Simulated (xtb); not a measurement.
C3H7O, doublet, geometry from GFN2-xTB, atoms displaced at random by about 0.06 Å a coordinate; GFN2-xTB (xtb).

This input is right and runs as meant.

Input for xtb:
```
$ xtb mol.xyz --gfn 2 --chrg 0 --uhf 1 --ohess --json

# file mol.xyz
11

O      0.03333561    -0.63386467     0.14191579
C     -0.15961577     0.58719845    -0.16780980
C      1.30315845    -1.20268061     0.03235303
C     -1.41354523     1.22851974    -0.03133909
H      0.78487889     1.16916465    -0.61295694
H      1.31268874    -2.25034464     0.16919199
H      1.62330398    -0.93686495    -0.97475331
H      2.04420126    -0.68149522     0.77759452
H     -1.93316348     1.09893240    -1.07209963
H     -2.01576897     0.69158977     0.73738231
H     -1.46676141     2.34040149     0.26151867
```

It converges to -13.97163 Eh.

Edit:
```diff
-$ xtb mol.xyz --gfn 2 --chrg 0 --uhf 1 --ohess --json
+$ xtb mol.xyz --gfn 2 --chrg 0 --uhf 1 --ohess --optimise --json
```

Task: What happens when this is run?

Result: An option is misspelt. The program ignores the option; the run is otherwise unchanged.

Edit:
```diff
-$ xtb mol.xyz --gfn 2 --chrg 0 --uhf 1 --ohess --json
+$ xtb mol.xyz --gfn 2 --chrg 0 --uhf 1 --ohess --alpb benzeene --json
```

Task: What does the program do after this edit?

Result: The solvent name is misspelt. The program stops before any SCF cycle: `-1- solv_model_loadInternalParam: solvent: 'benzeene' is not parametrized`.

Edit:
```diff
-$ xtb mol.xyz --gfn 2 --chrg 0 --uhf 1 --ohess --json
+$ xtb mol.xyz --gfn 3 --chrg 0 --uhf 1 --ohess --json
```

Task: What happens when this is run?

Result: --gfn 3 names no method. The program accepts it and gives the same energy as the correct input, -13.97163 Eh, so here the slip does no harm.
